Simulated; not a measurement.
Values are calculated unless marked as measured or tabulated.
Species: U IV. Configuration: [Xe] 4f(5/2: 6, 7/2: 8) 5d10 5f3 6s2 6p6 (the NIST ground configuration).

Code: a radial shooting solver on a logarithmic mesh with Libxc functionals. Model: Dirac Kohn-Sham, LDA (Slater exchange, Perdew-Wang correlation), spin-unpolarised, spherical densities, point nucleus; open shells fill j = l - 1/2 first.

Energy parts (hartree):
part                       energy
total                 -28067.4411
kinetic                34436.6804
electron-nucleus      -72438.6546
Hartree                10398.3871
exchange-correlation    -463.8540

Orbitals (lengths in bohr, moments of r in powers of bohr; <r^-3> diverges for s and p1/2):
orbital  occ.  eigenvalue (hartree)  <r^-3>   <1/r>      <r>
1s1/2       2             -4254.547       -   123.0  0.01364
2s1/2       2             -795.2707       -   31.06  0.05652
2p1/2       2             -766.8950       -   30.95  0.04577
2p3/2       4             -626.2961   35310   22.78  0.05601
3s1/2       2             -201.3330       -   11.29   0.1472
3p1/2       2             -188.4468       -   11.19   0.1383
3p3/2       4             -156.0549    8753   9.026   0.1567
3d3/2       4             -135.6494    1559   8.932   0.1351
3d5/2       6             -129.0765    1199   8.496   0.1405
4s1/2       2             -51.87134       -   4.840   0.3201
4p1/2       2             -46.07457       -   4.727   0.3184
4p3/2       4             -37.62025    2308   3.980   0.3551
4d3/2       4             -28.38779   385.6   3.802   0.3518
4d5/2       6             -26.83361   288.7   3.648   0.3628
4f5/2       6             -14.68927   71.17   3.382   0.3521
4f7/2       8             -14.28437   66.61   3.325   0.3576
5s1/2       2             -12.17202       -   2.149   0.6673
5p1/2       2              -9.91988       -   2.036   0.6944
5p3/2       4              -7.90861   546.6   1.758   0.7743
5d3/2       4              -4.62003   75.13   1.534   0.8686
5d5/2       6              -4.32266   55.41   1.476   0.8971
6s1/2       2              -2.58405       -  0.9081    1.468
6p1/2       2              -1.92868       -  0.8071    1.632
6p3/2       4              -1.58961   89.48  0.6971    1.849
5f5/2       3              -0.95861   5.973  0.9452    1.403
5f7/2       0              -0.92653   5.447  0.9221    1.437

The highest occupied level is 5f5/2 at -26.085 eV. Summed over all electrons, <r^2> = 51.96 bohr^2, which gives a Langevin (diamagnetic) susceptibility term of -41.2 x 10^-6 cm^3/mol. The density falls to 0.001 e/bohr^3 at r = 3.61 bohr.

Cost: the calculation behind this needed 0.28 s on one thread (processor not recorded).
